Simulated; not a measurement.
Reaction (formal exchange of groups at a C–O bond): `CO[CH2][ZnH]` + `[AlH2][BH][GeH3]` → `[CH3][GeH2][BH][AlH2]` + `O[CH2][ZnH]`

Program: an electronic-structure code. Geometries: PBE0-D4/def2-TZVP. ΔE: electronic, gas phase. CCSD(T)/CBS adds triple-zeta CCSD(T) − MP2 to the extrapolated MP2 energy (def2 sets, frozen cores). Functionals use def2-TZVPP. B3LYP here is the variant with VWN-RPA as its local correlation; programs differ in this. For Ge outer-core shells are correlated without core-valence functions, which leaves a few kJ/mol of doubt a bond. Scalar relativity is left out up to krypton. Each species was taken in one conformer, which may not be the lowest.

| level | ΔE (kcal/mol) | difference from CCSD(T)/CBS |
| --- | --- | --- |
| PBE-D4 | -13.2 | 0.6 |
| r2SCAN-D4 | -13.0 | 0.8 |
| PBE0-D4 | -13.0 | 0.8 |
| B3LYP-D4 | -12.0 | 1.8 |
| ωB97X-V | -11.6 | 2.2 |
| ωB97M-V | -12.6 | 1.2 |
| B2PLYP | -12.5 | 1.3 |
| PBE | -13.1 | 0.7 |
| r2SCAN | -13.0 | 0.8 |
| PBE0 | -12.9 | 0.9 |
| B3LYP | -11.9 | 1.9 |
| HF/def2-TZVPP | -9.6 | 4.2 |
| MP2/def2-TZVPP | -14.4 | -0.6 |
| SCS-MP2/def2-TZVPP | -13.0 | 0.8 |
| CCSD/def2-TZVPP | -12.7 | 1.1 |
| CCSD(T)/def2-TZVPP | -13.0 | 0.8 |
| HF/def2-QZVPP | -9.4 | 4.4 |
| MP2/def2-QZVPP | -14.8 | -1.0 |
| SCS-MP2/def2-QZVPP | -13.4 | 0.4 |
| HF/CBS(def2) | -9.4 | 4.4 |
| MP2/CBS(def2) | -15.2 | -1.4 |
| CCSD/CBS(def2) | -13.5 | 0.3 |
| CCSD(T)/CBS | -13.8 | 0 |

Largest T1 diagnostic among the species: 0.014.

In def2-TZVPP, CCSD(T) changes the Hartree–Fock value by −3.4 kcal/mol (the triples alone add −0.3 kcal/mol) and MP2 by −4.8 kcal/mol.

Wall times of runs on species here (7 to 12 atoms): PBE-D4/def2-TZVPP single point (4 runs), 1.9 to 3.4 s each; r2SCAN-D4/def2-TZVPP single point (4 runs), 3.6 to 7 s each; MP2/def2-QZVPP single point (2 runs), 28 to 36 s each; CCSD(T)/def2-TZVPP single point (2 runs), 97 s to 3.9 min each. They ran on 2 to 4 threads of Arm Neoverse V1 or Arm Neoverse V2. The hosts were shared, so the times are rough. The program was a development build.
